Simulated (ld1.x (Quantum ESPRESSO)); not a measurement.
Configuration tests for uranium (U) (ultrasoft)

uranium (U), ultrasoft, made with ld1.x (Quantum ESPRESSO) 7.5 (PBE, scalar-relativistic). Core [Xe] 4f14 5d10, reference 5f3 6s2 6p6 6d2 7s1 7p0. Waves: 6s (bound): rcut 2.00, rcutus 2.45 bohr; 7s (bound): rcut 2.00, rcutus 2.45 bohr; 6p (bound): rcut 2.35, rcutus 3.00 bohr; 7p (bound, empty): rcut 2.35, rcutus 3.00 bohr; 6d (bound): rcut 2.35, rcutus 2.70 bohr; 6d channel at 0.2 Ry: rcut 2.35, rcutus 2.70 bohr; 5f (bound): rcut 1.30, rcutus 1.55 bohr; 5f channel at 1.85 Ry: rcut 1.30, rcutus 1.55 bohr. Local part: all-electron potential smoothed inside 1.90 bohr (lloc = -1). Core correction: Bessel-smoothed model core inside 1.10 bohr. Augmentation charge: PSQ, radius 1.05 bohr.

Energies are relative to the spin-unpolarised reference configuration 5f3 6s2 6p6 6d2 7s1 7p0; without spin polarisation the order of configurations can differ from experiment. Not all tests gave a result: test run stopped at test 4 of 7 (negative rho).

Its overlap operator is not positive definite in a basis up to 400 Ry (lowest eigenvalue p -0.17), so the file is unfit for use: the generalised eigenproblem breaks down once the basis is large enough, and its test numbers describe a broken file.

| valence configuration | charge | ΔE all-electron (eV) | error AE − PS (meV) |
| --- | --- | --- | --- |
| 5f3 6s2 6p6 6d1 7s2 7p0 | 0 | -1.974 | +3.0 |
| 5f3 6s2 6p6 6d1 7s1 7p0 | +1 | 4.732 | -1.7 |
| 5f3 6s2 6p6 6d1 7s0 7p0 | +2 | 16.779 | -9.8 |

Levels in the configuration 5f3 6s2 6p6 6d1 7s0 7p0:

```
level  all-electron (eV)  pseudo (eV)
   5f            -16.334      -16.259
   6s            -60.958      -60.947
   6p            -36.277      -36.263
   6d            -14.180      -14.181
```

The ghost test of this file was not conclusive.

Timing: the calculation behind this took 1.9 s (wall time) on one thread (processor not recorded).
